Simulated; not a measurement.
Question: The mean radii <r> (bohr) of the occupied orbitals of an atom or ion are listed with their occupations. All-electron calculation, scalar-relativistic Kohn-Sham, LB94 model potential, spin-polarised, spherical densities, finite nucleus; Fermi nuclear charge, rms radius of each element as measured or else 0.836 A^(1/3) + 0.57 fm. Program: a radial shooting solver on a logarithmic mesh with Libxc functionals.

| orbital | occ. | <r> |
|---|---|---|
| 1s | 2 | 0.01321 |
| 2s | 2 | 0.05539 |
| 2p | 6 | 0.05188 |
| 3s | 2 | 0.1428 |
| 3p | 6 | 0.1473 |
| 3d | 10 | 0.1340 |
| 4s | 2 | 0.3070 |
| 4p | 6 | 0.3303 |
| 4d | 10 | 0.3397 |
| 4f | 14 | 0.3277 |
| 5s | 2 | 0.5854 |

Name the element and its charge. Open shells, if any, are filled with parallel spins first.

Answer: Z = 94, plutonium, charge +32: Pu32+ in [Kr] 4d10 4f14 5s2. The 1s radius gives Z: for a bare nucleus <r> = (2 gamma + 1)/(2Z) with gamma = sqrt(1 - (Z/c)^2), 0.01306 bohr for Z = 94, and screening makes it slightly larger (0.01321 here). The occupations add up to 62, and the charge is Z minus that.

Run time: the calculation behind this took 0.52 s on one thread (processor not recorded).
